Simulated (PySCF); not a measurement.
Ga(H)2(Me)(PH3) (CH₈GaP), SMILES P.[CH3][GaH2] (of its parts, which are bonded in the computed structure), neutral, multiplicity 1.

Coordinates come from a r2SCAN-D4/def2-SVP optimisation. The structure was generated by enumeration; whether it is a known compound was not checked.

Two levels are set side by side: TDA-PBE/def2-SVPD (PySCF) and TDA-PBE0/def2-SVPD (PySCF). Vertical, same geometry. The lowest singlet is HOMO→LUMO 80 % with PBE and HOMO→LUMO 88 % with the other functional; states are paired by order. Differences are taken from unrounded values.

```tsv
quantity	TDA-PBE
lowest singlet excitation (eV)	5.40
lowest triplet excitation (TDA) (eV)	5.19
first bright state (f over 0.05) (eV)	5.76
its oscillator strength	0.06
```

Problem. These are the TDA-PBE values. What does TDA-PBE0 give? (Estimate from the structure and the level; the computed values follow.)

Solution. 
```
quantity                               TDA-PBE0  TDA-PBE minus TDA-PBE0
-------------------------------------  --------  ----------------------
lowest singlet excitation (eV)             6.25                   -0.85
lowest triplet excitation (TDA) (eV)       5.94                   -0.74
first bright state (f over 0.05) (eV)      6.64                   -0.88
its oscillator strength                    0.05                    0.01
```

Functionals without exact exchange tend to place singlet excitations lower, as here. Differences between two approximate levels are no errors against the true value.

Rough cost on one machine, each run with all the roots and properties that it gave: TDA-PBE0 against TDA-PBE within a factor of 2.
